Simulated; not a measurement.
Sm3+, 59 electrons, occupied as [Xe] 4f5. Method: scalar-relativistic Kohn-Sham, PBEsol, spin-polarised, spherical densities, finite nucleus; open shells are filled with parallel spins first (spin-orbit coupling, left out, can overturn this in heavy ions); Fermi nuclear charge, rms radius 5.0819 fm; computed with a radial shooting solver on a logarithmic mesh with Libxc functionals.

X-ray form factor f0, the Fourier transform of the density (f0(0) = 59):

| sin(theta)/lambda (1/angstrom) | f0 (electrons) |
|---|---|
| 0.05 | 58.344 |
| 0.1 | 56.496 |
| 0.15 | 53.768 |
| 0.2 | 50.555 |
| 0.25 | 47.215 |
| 0.3 | 44.004 |
| 0.4 | 38.406 |
| 0.5 | 33.906 |
| 0.6 | 30.188 |
| 0.8 | 24.326 |
| 1 | 20.230 |
| 1.25 | 16.976 |
| 1.5 | 14.749 |
| 2 | 11.031 |

Timing: the calculation behind this took 0.28 s on one thread (processor not recorded).
